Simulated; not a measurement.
A set of 12 reactions (redistribution), with CCSD(T)/CBS values in kJ/mol:

```tsv
reaction	ΔE
`C[B]([AlH2])NP` + `CO[SiH](C)C` → `CO[B](C)[AlH2]` + `C[SiH](C)NP`	25.5
`C=C[SiH2]N[SiH3]` + `O[SiH2]C1=NC1` → `[SiH3]C1=NC1` + `C=C[SiH2]N[SiH2]O`	-17.6
`C=C[SiH2]N[SiH3]` + `[F][GeH3]` → `F[SiH2]N[SiH3]` + `C=[CH][GeH3]`	-86.6
`N[Si](F)(F)Br` + `N[SiH2][SiH2]F` → `N[SiH](F)Br` + `N[SiH](F)[SiH2]F`	-2.7
`N[SiH2]/C=C/[SiH3]` + `[S]=[Mo](=[S])([Cl])[Cl]` → `[SiH3]/C=C/[SiH2]Cl` + `[NH2][Mo](=[S])(=[S])[Cl]`	-4.7
`[O]=[Mo]([OH])([Cl])([Cl])[Cl]` + `CO[SiH2]S[SiH3]` → `C[O][Mo](=[O])([Cl])([Cl])[Cl]` + `O[SiH2]S[SiH3]`	-40.7
`OCO[SiH2][SiH3]` + `B[Se][SiH2]C` → `B[Se][SiH2][SiH3]` + `C[SiH2]OCO`	-20.6
`C=[CH][GeH]([Cl])[Cl]` + `N[SiH](O)Cl` → `[OH][GeH]([Cl])[Cl]` + `C=C[SiH](N)Cl`	63.8
`C[B]([AlH2])NP` + `F[SiH2]F` → `C[B](F)[AlH2]` + `F[SiH2]NP`	65.2
`F[SiH2][S][GeH3]` + `C[CH]([AlH2])CO` → `C[CH]([AlH2])[SiH2]F` + `OC[S][GeH3]`	48.6
`C[Si](N)(Cl)Br` + `N=CBO` → `C[SiH](Cl)Br` + `N=C(N)BO`	81.5
`F[SiH2][S][GeH3]` + `[SiH3][Ge]([SiH3])([Cl])[Cl]` → `F[SiH](Cl)[S][GeH3]` + `[SiH3][GeH]([SiH3])[Cl]`	-25.7
```

Gas-phase electronic energies from the program, PBE0-D4/def2-TZVP geometries. CCSD(T)/CBS adds triple-zeta CCSD(T) − MP2 to the extrapolated MP2 energy (def2 sets, frozen cores). This one scheme is used for every species. Double bonds are as drawn, so ΔE can hold a change between cis and trans. DFT in def2-TZVPP. B3LYP here is the variant with VWN-RPA as its local correlation; programs differ in this. Elements past krypton have def2 core potentials. For Br, Ge, Mo, Se outer-core shells are correlated without core-valence functions, which leaves a few kJ/mol of doubt a bond. Scalar relativity is left out up to krypton. One conformer a species, not always the lowest. Close contacts that the SMILES don't draw, and that count in the energies: F···Al 2.07 Å in `C[CH]([AlH2])[SiH2]F`.

(1) Give the mean, mean absolute and largest difference (level minus CCSD(T)/CBS, kJ/mol) for: PBE-D4, r2SCAN-D4, B3LYP-D4, ωB97X-V, ωB97M-V, B2PLYP, PBE, r2SCAN, SCS-MP2/def2-TZVPP, CCSD(T)/def2-TZVPP, MP2/def2-QZVPP, HF/CBS(def2), MP2/CBS(def2), CCSD/CBS(def2). (Estimate.)

The largest T1 diagnostic in the set is 0.025, for `C[O][Mo](=[O])([Cl])([Cl])[Cl]` (customary mark 0.02).

CCSD(T)/CBS is a level of theory with its own doubt, and the functionals carry their triple-zeta basis error, so these figures describe this set and don't rank the functionals.

Results:

(1) Computed: 
```csv
level,mean,mean absolute,largest
PBE-D4,-3.1,6.6,-20.9
r2SCAN-D4,-2.1,4.0,-15.3
B3LYP-D4,-0.6,4.2,-11.0
ωB97X-V,-1.4,4.6,9.9
ωB97M-V,-1.0,3.4,7.2
B2PLYP,0.1,3.6,-9.5
PBE,-3.3,6.7,-23.8
r2SCAN,-2.2,4.0,-16.0
SCS-MP2/def2-TZVPP,1.9,3.3,13.4
CCSD(T)/def2-TZVPP,0.1,1.2,-2.5
MP2/def2-QZVPP,1.6,3.2,19.5
HF/CBS(def2),2.7,7.4,17.9
MP2/CBS(def2),1.5,3.4,19.4
CCSD/CBS(def2),0.5,1.5,3.9
```

Wall-clock times of runs on species here (5 to 15 atoms): PBE-D4/def2-TZVPP single point (45 runs), 0.55 to 11 s each on 2 to 4 threads, plus one NVIDIA H100 GPU for 3 of the runs; wB97X-V/def2-TZVPP single point (45 runs), 1.4 to 15 s each on 2 to 4 threads, plus one NVIDIA H100 GPU for 3 of the runs; CCSD(T)/def2-QZVPP single point (4 runs), 11 to 28 s each on 2 to 4 threads, plus one NVIDIA H100 GPU for 3 of the runs; CCSD(T)/def2-TZVPP single point (45 runs), 1.7 s to 14 min each on 2 to 4 threads, plus one NVIDIA H100 GPU for 6 of the runs. They ran on various AMD EPYC, Arm Neoverse and Intel Xeon processors (where recorded). Some hosts and some GPUs were shared, so the times are rough. The program was a development build.
